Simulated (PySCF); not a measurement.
Here is a job for PySCF.
```python
from pyscf import gto, scf, dft
import numpy

mol = gto.M(
    atom='''
As    0.00000000    0.00000000    0.00000000
''',
    basis='def2-tzvpd',
    charge=1,
    spin=2,
    verbose=4,
)
print('smallest overlap eigenvalue', numpy.linalg.eigvalsh(mol.intor('int1e_ovlp'))[0])

mf = dft.UKS(mol)
mf.xc = 'm062x'
mf = mf.density_fit(auxbasis='def2-universal-jkfit')
mf.kernel()
mf.analyze()
```

Give the number of basis functions at the level DF-M062X/def2-TZVPD in PySCF.

54

Estimate the HOMO energy that DF-M062X/def2-TZVPD returns for this input.

-16.24 eV

Estimate the <S^2> that DF-M062X/def2-TZVPD returns for this input.

2.004

Estimate the total energy that DF-M062X/def2-TZVPD returns for this input.

-2235.4690 Eh

These values belong to the state on which the SCF converged, which isn't shown to be the lowest.
